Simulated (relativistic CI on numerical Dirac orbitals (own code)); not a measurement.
## Rn¹⁶⁺: sensitivity of the levels to the model

Base calculation: Dirac-Coulomb-Breit CI, separate exchange-only KLI orbitals for each configuration, model QED (radiative potential, 1s self-energy scaled to tabulated hydrogen-like ionisation energies), unscaled Slater integrals.

Configuration list (outside the closed core [Kr] 4d10): 4f¹⁴5s²5p⁶5d², 4f¹⁴5s²5p⁶5d5f, 4f¹⁴5s²5p⁵5d³, 4f¹⁴5s²5p⁶5d6s, 4f¹⁴5s²5p⁶5f², 4f¹⁴5s²5p⁶5d5g, 4f¹⁴5s²5p⁶5d6p, 4f¹⁴5s5p⁶5d³, 4f¹⁴5s²5p⁶6s², 4f¹⁴5s²5p⁵5d²5f, 4f¹⁴5s²5p⁶5f6s, 4f¹⁴5s²5p⁶6s6p, 4f¹⁴5s²5p⁶5d6d, 4f¹⁴5s²5p⁶5f6p, 4f¹⁴5s²5p⁶5g², 4f¹⁴5s²5p⁶6p², 4f¹⁴5s²5p⁵5d²5g, 4f¹⁴5s5p⁶5d²5f, 4f¹⁴5s²5p⁵5d²6s, 4f¹⁴5s²5p⁶5d7s, 4f¹⁴5s²5p⁶5g6s, 4f¹⁴5s²5p⁶5d6f, 4f¹⁴5s²5p⁶5d7p, 4f¹⁴5s²5p⁶5f5g, 4f¹⁴5s²5p⁵5d²6p, 4f¹⁴5s²5p⁶5g6p, 4f¹⁴5s5p⁶5d²5g, 4f¹³5s²5p⁶5d³, 4f¹⁴5p⁶5d⁴, 4f¹⁴5p⁵5d⁵. Double excitations out of closed p, d and f shells are left out; levels of such configurations are missing from the list, as are those of other unlisted configurations, and high levels can miss mixing partners. Some configurations lack a partner that the ground configuration has and come out too high, among them 4f¹⁴5s²5p⁵5d²5f, 4f¹⁴5s²5p⁵5d²5g, 4f¹⁴5s5p⁶5d²5f, 4f¹⁴5s²5p⁵5d²6s, 4f¹⁴5s²5p⁵5d²6p.

The lowest level and the first level of each name with at least 55 % of one term (blank where a level has no safe partner in the second run):

```tsv
Level	Base (cm⁻¹)	Shift (cm⁻¹)
4f¹⁴5s²5p⁶5d² ³F2	0	0
4f¹⁴5s²5p⁶5d² ³P0	31681	-9
4f¹⁴5s²5p⁶5d² ³F3	44191	-119
4f¹⁴5s²5p⁶5d² ³P1	64804	-115
4f¹⁴5s²5p⁶5d² ¹S0	155036	-226
4f¹⁴5s²5p⁵5d³ ⁵D°0	647810	+587
4f¹⁴5s²5p⁶5d6s ³D1	651132	-1666
4f¹⁴5s²5p⁶5d6s ³D2	654672	-1663
4f¹⁴5s²5p⁶5d6s ³D3	701138	-1788
4f¹⁴5s²5p⁶5d6s ¹D2	708167	-1776
4f¹⁴5s²5p⁵5d³ ³P°1	745068	+394
4f¹⁴5s²5p⁵5d³ ³I°7	748568	+389
```

At this charge transitions that keep the count of f electrons are usually good to a few per cent. Terms inside the open d or f shell come out 10 to 20 % too wide with unscaled integrals. Levels that differ in their count of f electrons can be misplaced by several ten thousand cm⁻¹, since the correlation energy of f electrons is missing or only estimated; rates across such gaps can be off by orders of magnitude.

Question: One thing was changed in a second run, which moved the levels as shown. Which?
A. valence Slater integrals scaled by 0.9
B. QED terms removed
C. Breit term removed
D. configuration mixing switched off

Answer: B. QED terms removed. QED shifts follow the density of s (and p1/2) electrons at the nucleus, so configurations move by their count of such electrons; where none moves, the smaller shifts of p3/2 electrons and of j = l + 1/2 against j = l − 1/2 set the pattern.

LS names give the leading component of a level, which can be under half, so a name can repeat, a term be missing and a line seem to break the LS rules.

Run times: of two timed runs behind this, the shorter took 4.8 s of wall time and the longer 6.5 s, on one thread of Intel Xeon Platinum 8259CL (Skylake/Cascade Lake). The hosts were shared with other jobs.
